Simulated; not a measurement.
Trial structure: Ge2H6O2 (intended: SMILES [OH][GeH2][O][GeH3]), H8 moved onto O1.

```xyz
10

O      2.1252    -0.6253    -0.3805
Ge     0.3381    -0.6507    -0.2855
O     -0.2149     1.0225    -0.0372
Ge    -1.9736     1.1287     0.1724
H      2.4959     0.2966    -0.3492
H     -0.1687    -1.2424    -1.6295
H     -0.0466    -1.5151     0.9191
H      2.2159    -1.6223    -0.1851
H     -2.3272     2.6540     0.2299
H     -2.4441     0.5540     1.5456
```
Charge 0, spin multiplicity 1.

Task: Describe the outcome of relaxing it with PBE0/def2-TZVP, restricted.

Result: After 19 energy evaluations the energy has fallen by 85.1 kcal/mol and it ends as a complex of Ge2H4O + H2O (closest contact O3···H5 1.9 Å), SMILES O.[O]1[GeH2][GeH2]1. Against the start: No longer counted as bonds: O1–Ge2 (1.79 → 2.88 Å). Newly counted as bonds: Ge2–Ge4 (2.95 → 2.33 Å). The end point (C1): minimum of the loosely bound pieces.

Final geometry:
```xyz
10

O      2.3094    -0.5948    -0.5386
Ge    -0.5599    -0.8054    -0.3889
O      0.1143     0.7579     0.2847
Ge    -1.7082     1.0257     0.4706
H      1.9041     0.2041    -0.1660
H     -0.3553    -0.9939    -1.8924
H     -0.2657    -2.0368     0.4728
H      2.8265    -0.9746     0.1750
H     -2.1788     2.2248    -0.3688
H     -2.0864     1.1930     1.9516
```

Another start of this set ends 38.1 kcal/mol lower at this level (the intended structure, SMILES [OH][GeH2][O][GeH3]; C1). Distances between the pieces and their soft modes are only loosely converged. Bonds are judged by distance (1.2 times the sum of covalent radii, 1.32 for bridging hydrogen, 1.5 where pieces are held stiffly; atoms across a flat four-ring of two O, N, S or halogen bridges, and doubly bridged s-block atoms, are not joined).

The first relaxation and Hessian took about 10 core-minutes (a rough figure).
